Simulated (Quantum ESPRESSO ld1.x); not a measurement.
The numbers below are computed, except where a source is named.
Species: Po III. Configuration: [Hg] 6p2. Level of theory: Dirac Kohn-Sham, LDA (Slater exchange, Perdew-Wang correlation), spin-unpolarised, spherical densities, point nucleus; open shells are shared between the two j in proportion to 2j + 1 (ld1.x of Quantum ESPRESSO 7.5).

Normalised radial functions P(r) = r R(r) (large component), r in bohr:

```
   r/bohr * 4f7/2, o 5d3/2 (the largest magnitude, 1.57, reaches the edge; | marks zero, & curves that meet)
 0.002328                             &
 0.003673                             &
 0.005748                             &
  0.00907                             &
  0.01431                             &
   0.0224                             *o
  0.03534                             * o
  0.05575                             |*  o
  0.08726                             |   * o
   0.1377                             |   o      *
   0.2172                        o    |                    *
     0.34                    o        |                          *
   0.5364                             |  o                *
   0.8464                             |       *        o
    1.325                             | *            o
     2.09                             *    o
    3.298                             *o
    5.161                             &
    8.143                             &
```

4f7/2: eigenvalue -188.67 eV, 0 radial nodes, <r> = 0.432 bohr, 90 % of the charge inside 0.682 bohr. 5d3/2: eigenvalue -53.593 eV, 2 radial nodes at r = 0.174, 0.493 bohr, <r> = 1.15 bohr, 90 % of the charge inside 1.71 bohr.

Cost: the run behind this took 0.83 s of wall time on one thread (processor not recorded).
